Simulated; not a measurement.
Results of a calculation; reference values are marked as such.
Sg+, 105 electrons, occupied as [Rn] 5f14 6d3 7s2. Code: a radial shooting solver on a logarithmic mesh with Libxc functionals. Model: scalar-relativistic Kohn-Sham, BLYP, spin-polarised, spherical densities, finite nucleus; open shells are filled with parallel spins first (spin-orbit coupling, left out, can overturn this in heavy ions); Fermi nuclear charge, rms radius 5.97 fm (estimated from 0.836 A^(1/3) + 0.57 fm).

Normalised radial functions P(r) = r R(r), r in bohr:

```
   r/bohr * 5f up (the largest magnitude, 1.18, reaches the edge; | marks zero)
 0.001416                             *
 0.001934                             *
 0.002642                             *
 0.003609                             *
  0.00497                             *
  0.00679                             *
 0.009276                             *
  0.01267                             *
  0.01731                             *
  0.02365                             *
  0.03231                             *
   0.0445                             |*
  0.06079                             |  *
  0.08305                             |     *
   0.1135                             |         *
    0.155                             |             *
   0.2118                             |             *
   0.2893                             |     *
   0.3984                    *        |
   0.5443      *                      |
   0.7436  *                          |
    1.016        *                    |
    1.388                 *           |
    1.896                        *    |
     2.59                           * |
    3.567                             *
    4.873                             *
    6.657                             *
    9.095                             *
```

5f up: eigenvalue -38.643 eV, 1 radial node at r = 0.332 bohr, <r> = 0.864 bohr, 90 % of the charge inside 1.34 bohr.

Time and hardware: the run behind this needed 0.33 s of wall time on one thread (processor not recorded).
